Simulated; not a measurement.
Reactions of C$_{2}$H$_{7}$BO$_{2}$, SMILES `CBOCO`.

Gas-phase electronic energies from the program, PBE0-D4/def2-TZVP geometries. CBS: MP2 limit from def2 TZ/QZ plus the TZ coupled-cluster correction, frozen cores. This one scheme is used for every species. Double bonds are as drawn, so ΔE can hold a change between cis and trans. DFT in def2-TZVPP. No spin–orbit coupling; open shells (•) take unrestricted orbitals. For Ga, Se outer-core shells are correlated without core-valence functions, which leaves a few kJ/mol of doubt a bond. Scalar relativity is left out up to krypton. One conformer a species, not always the lowest. Close contacts that the SMILES don't draw, and that count in the energies: O···Ga 2.13 Å in `B[CH]([GaH2])CO`.

```tsv
reaction	PBE0-D4 (eV)	ωB97X-V (eV)	B2PLYP (eV)	CCSD(T)/CBS(def2) (eV)
`CBOCO` + `O/C(F)=N/[SiH3]` → `OCOB[SiH3]` + `C/N=C(/O)F`	1.52	1.56	1.66	1.60
`CBOCO` + `C=N` → `C=NBC` + `OCO`	0.20	0.34	0.29	0.34
`CBOCO` + ethanol → `CBOCC` + `OCO`	-0.12	-0.11	-0.12	-0.12
`CBOCO` → `CB(O)CO`	-0.43	-0.38	-0.37	-0.43
`CBOCO` + `B[CH2][GaH2]` → `B[CH]([GaH2])CO` + `CBO`	-0.62	-0.58	-0.56	-0.67
`CBOCO` + H₂Se → `OCOB[SeH]` + CH₄	-0.62	-0.56	-0.59	-0.62
`CBOCO` → `BCOCO`	2.39	2.35	2.43	2.42
`CBOCO` + H₂O → `OBOCO` + CH₄	-1.33	-1.36	-1.40	-1.31
`CBOCO` + `O[SiH](F)F` → `OBOCO` + `C[SiH](F)F`	-0.20	-0.17	-0.15	-0.13
`CBOCO` → `[CH2]O`• + `CB[O]`•	3.64	3.79	3.68	3.93
```

Largest T1 diagnostic: 0.032, for `CB[O]`•, so its coupled-cluster energy is less sure.

Wall-clock times of runs on species here (3 to 14 atoms): PBE0-D4/def2-TZVPP single point (23 runs), 0.2 to 4.7 s each on 2 to 4 threads, plus one NVIDIA H100 GPU for one of the runs; PBE0-D4/def2-TZVP vibrational analysis (17 runs), 0.8 s to 5 min each on 2 to 4 threads. They ran on various AMD EPYC, Arm Neoverse and Intel Xeon processors (where recorded). Some hosts and some GPUs were shared, and the program was a development build.
